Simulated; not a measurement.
CH7AlBFGe, SMILES `C[B]([GeH3])[AlH][F]`. Charge 0, multiplicity 1.

```xyz
12

C    -1.623    0.401   -0.467
B    -0.184    0.163    0.075
Ge    1.062   -1.085   -1.019
Al    0.584    0.931    1.903
F     1.489    2.318    1.826
H    -1.760    0.258   -1.542
H    -2.179   -0.429    0.011
H    -2.126    1.316   -0.146
H     0.319   -1.957   -2.054
H     1.922   -2.017   -0.141
H     2.051   -0.186   -1.794
H     0.446    0.287    3.348
```

Task: What are the harmonic wavenumbers in cm⁻¹ at PBE0-D4/def2-TZVP (finite differences of forces, unscaled)? (Best estimate.)

Result: Computed: 33, 52, 89, 113, 145, 198, 269, 339, 430, 455, 517, 620, 665, 700, 800, 827, 872, 886, 972, 1071, 1298, 1396, 1472, 1911, 2113, 2119, 2124, 2964, 3073, 3123.

Task: Is this a minimum?

Result: Yes, all 30 modes are real.

Task: Give the ideal-gas thermochemistry at 298.15 K and 1 bar (rigid rotor, harmonic oscillator; point group C1, symmetry number 1).

Result: Zero-point energy 189.3 kJ/mol; H(298) − E = 216.9 kJ/mol; entropy 415.2 J/(mol·K), of which translation 171.2, rotation 121.5, vibration 122.5; G(298) − E = 93.1 kJ/mol. Modes under 100 cm⁻¹ are hindered rotations or soft bends, so the harmonic entropy is rough.

Task: And at 400, 500, 600, 800 and 1000 K?

Result: 
```
T (K)  H − E (kJ/mol)  S (J/mol/K)  G − E (kJ/mol)
  400           232.1        459.1            48.5
  500           249.1        497.0             0.6
  600           267.7        530.9           -50.8
  800           308.7        589.6          -163.0
 1000           353.4        639.4          -286.0
```

Wall-clock times of runs on this molecule (12 atoms): PBE0-D4/def2-TZVP relaxation, 54 s; PBE0-D4/def2-TZVP vibrational analysis, 4.2 min. They ran on 4 threads of Arm Neoverse V1. The hosts were shared with other jobs. The program was a development build.
